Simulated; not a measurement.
Results of a calculation; reference values are marked as such.
Q: Isoelectronic series with 55 electrons, each ion in its NIST ground configuration. Code: a radial shooting solver on a logarithmic mesh with Libxc functionals. Model: scalar-relativistic Kohn-Sham, PBE, spin-unpolarised, spherical densities, finite nucleus; Fermi nuclear charge, rms radius of each element as measured or else 0.836 A^(1/3) + 0.57 fm. Total energies (hartree) and orbital eigenvalues (eV) (* marks an orbital that is empty in some or all of the ions):

ion,configuration,E (hartree),5p*,5s*,4d
Cs,[Xe] 6s1,-7786.6344,-13.5187,-26.7298,-74.2503
La2+,[Xe] 5d1,-8492.2923,-34.9182,-51.5182,-116.5688
Pr4+,[Xe] 4f1,-9234.0355,-61.3392,-80.9688,-161.0085
Pm6+,[Kr] 4d10 4f3 5s2 5p4,-10011.2815,-92.0825,-114.6728,-207.1112
Eu8+,[Kr] 4d10 4f5 5s2 5p2,-10826.1498,-126.3276,-152.0892,-257.4602
Tb10+,[Kr] 4d10 4f6 5s2 5p1,-11679.4353,-166.9270,-196.5949,-320.2810
Ho12+,[Kr] 4d10 4f7 5s2,-12571.3466,-211.7206,-245.5803,-388.9489
Tm14+,[Kr] 4d10 4f9,-13500.8413,-258.3696,-296.3474,-456.0861
Lu16+,[Kr] 4d10 4f9,-14471.1488,-315.4223,-358.7951,-546.3513
Ta18+,[Kr] 4d10 4f9,-15481.3632,-377.4825,-426.6914,-644.2653
Re20+,[Kr] 4d10 4f9,-16532.0653,-444.5002,-500.0248,-749.6719
Ir22+,[Kr] 4d10 4f9,-17624.0146,-516.4494,-578.8183,-862.4684
Au24+,[Kr] 4d10 4f9,-18758.0337,-593.3193,-663.1175,-982.5866
Tl26+,[Kr] 4d10 4f9,-19934.9953,-675.1106,-752.9856,-1109.981
Bi28+,[Kr] 4d10 4f9,-21155.8424,-761.8317,-848.5003,-1244.622
At30+,[Kr] 4d10 4f9,-22421.6698,-853.4977,-949.7562,-1386.491

Estimate the row of Fr32+ ([Kr] 4d10 4f9).

A: E (hartree) -23733.1763; 5p* -950.1295; 5s* -1056.843; 4d -1535.581.

Run times: 17 timed runs behind this took 0.15 to 5.4 s of wall time each (median 0.16 s), on one thread of Arm Neoverse N1. The hosts were shared with other jobs.
